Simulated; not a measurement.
Start from `C[NH][In]([NH]C)[NH]C` and change one element to get `CNB(NC)NC`.

PBE0-D4/def2-TZVP geometries, multiplicity 1. Each molecule was computed in one conformer, which needn't be the lowest.

Elements past krypton have def2 core potentials.

```json
{"property": "HOMO–LUMO gap (B3LYP/def2-TZVPP) / eV", "`C[NH][In]([NH]C)[NH]C`": "4.86"}
{"property": "HOMO–LUMO gap (PBE0/def2-TZVPP) / eV", "`C[NH][In]([NH]C)[NH]C`": "5.37"}
{"property": "HOMO–LUMO gap (ωB97M-V/def2-TZVPP) / eV", "`C[NH][In]([NH]C)[NH]C`": "9.25"}
{"property": "LUMO energy (B3LYP/def2-TZVPP) / eV", "`C[NH][In]([NH]C)[NH]C`": "-0.91"}
{"property": "HOMO energy (B3LYP/def2-TZVPP) / eV", "`C[NH][In]([NH]C)[NH]C`": "-5.77"}
{"property": "LUMO energy (ωB97M-V/def2-TZVPP) / eV", "`C[NH][In]([NH]C)[NH]C`": "0.93"}
```

(1) What does the change do to each property? (Estimate.)

## Answers

(1) The calculation gave: 
```csv
property,`CNB(NC)NC`,shift
HOMO–LUMO gap (B3LYP/def2-TZVPP) / eV,6.55,1.69
HOMO–LUMO gap (PBE0/def2-TZVPP) / eV,7.10,1.73
HOMO–LUMO gap (ωB97M-V/def2-TZVPP) / eV,10.74,1.49
LUMO energy (B3LYP/def2-TZVPP) / eV,0.72,1.63
HOMO energy (B3LYP/def2-TZVPP) / eV,-5.83,-0.06
LUMO energy (ωB97M-V/def2-TZVPP) / eV,2.35,1.42
```

With PBE0 the HOMO falls by 0.06 eV and the LUMO rises by 1.67 eV, so the gap widens by about 1.73 eV. PBE moves the HOMO by -0.03 eV and ωB97M-V by -0.07 eV.

B3LYP here is the variant with VWN-RPA as its local correlation; programs differ in this.

Positive LUMOs are unbound, so they and the gaps depend on the basis.

Wall times of runs on species here (19 atoms): PBE0-D4/def2-TZVPP single point (2 runs), 2.3 to 6.5 s each; B97M-V/def2-TZVPP single point (2 runs), 3.6 to 11 s each; wB97M-V/def2-TZVPP single point (2 runs), 8.5 to 11 s each; PBE0-D4/def2-TZVP relaxation (2 runs), 21 to 50 s each. They ran on one NVIDIA H100 GPU, with 2 threads of AMD EPYC 7R13. The hosts and some GPUs were shared, and the program was a development build.
